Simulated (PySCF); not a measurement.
A PySCF script (with the pyscf-properties extension) for the NMR shieldings of `[BH3-]C1CC1`, [C3H8B]-, on a PBE0-D3(BJ)/def2-SVP geometry:

```python
import basis_set_exchange as bse
import numpy as np
from pyscf import gto, dft
from pyscf.prop import nmr

atoms = """
B     1.503034    0.180089    0.133040
C     0.043248   -0.219109   -0.470073
C    -1.061047   -0.737512    0.415354
C    -1.176845    0.626667   -0.208941
H     2.230667   -0.834601    0.241496
H     1.347107    0.690850    1.268781
H     2.078231    1.009982   -0.609320
H     0.033846   -0.678308   -1.472039
H    -1.741698   -1.521270    0.055416
H    -0.850967   -0.795883    1.490033
H    -1.935716    0.765638   -0.991193
H    -1.045968    1.501995    0.438513
"""
names = dict.fromkeys(["B", "C", "H"], "pcSseg-1")
basis = {el: gto.basis.parse(bse.get_basis(n, elements=[el], fmt="nwchem")) for el, n in names.items()}
mol = gto.M(atom=atoms, basis=basis, charge=-1, verbose=0)
mf = dft.RKS(mol, xc="PBE0")
mf.grids.level = 2
mf.grids.alignment = dft.numint.BLKSIZE   # the property module wants whole blocks of grid points
mf.conv_tol = 1e-9
mf.kernel()

calc = nmr.RKS(mf)   # GIAO
C = mf.mo_coeff
Co = C[:, mf.mo_occ > 0]
resp = mf.gen_response(singlet=True, hermi=2)
def vind(x):   # induced exchange potential for any number of trial vectors
    d = np.einsum("pi,xij,qj->xpq", C, 2 * x.reshape(-1, C.shape[1], Co.shape[1]), Co, optimize=True)
    return np.einsum("xpq,pi,qj->xij", resp(d - d.transpose(0, 2, 1)), C, Co, optimize=True).ravel()
mo1, _ = nmr.rhf.solve_mo1(calc, with_cphf=vind)
sigma = calc.kernel(mo1)
for i, s in enumerate(sigma):   # ppm
    w = np.linalg.eigvalsh((s + s.T) / 2)
    print("%2d %-2s iso %8.1f  s11 %8.1f  s22 %8.1f  s33 %8.1f" % (i, mol.atom_pure_symbol(i), w.mean(), *w))
```

**Question.** What are the results?

**Answer.** 
```
 0 B  iso    131.7  s11    115.7  s22    125.9  s33    153.6
 1 C  iso    178.9  s11    145.5  s22    171.7  s33    219.7
 2 C  iso    176.7  s11    144.9  s22    170.9  s33    214.2
 3 C  iso    176.6  s11    144.8  s22    170.8  s33    214.1
 4 H  iso     30.1  s11     27.5  s22     28.3  s33     34.4
 5 H  iso     31.4  s11     29.0  s22     29.4  s33     35.9
 6 H  iso     30.1  s11     27.5  s22     28.3  s33     34.4
 7 H  iso     31.9  s11     25.8  s22     28.9  s33     41.1
 8 H  iso     31.6  s11     25.7  s22     28.1  s33     41.0
 9 H  iso     31.9  s11     25.8  s22     29.7  s33     40.1
10 H  iso     31.6  s11     25.7  s22     28.1  s33     41.0
11 H  iso     31.9  s11     25.8  s22     29.7  s33     40.1
```

These numbers come from an equivalent density-fitted implementation of the same equations, which agrees with the script to about 0.01 ppm for H and up to a few tenths of a ppm for heavy atoms, so last digits may differ.

**Question.** Turn these shieldings into chemical shifts. References, each an isolated molecule treated in the same way: 11B (100.73 ppm) vs BF3·OEt2; TMS for 13C (184.41 ppm) and 1H (31.27 ppm).

**Answer.** Averaging equivalent atoms: B 0: -31.0; C 2/3: 7.8; C 1: 5.5; H 4/5/6: 0.75; H 8/10: -0.34; H 9/11: -0.61; H 7: -0.65 ppm. 

Size and cost of the density-fitted run: 108 basis functions, 6.1 s wall time on 1 thread of an Arm Neoverse V1, shared host.
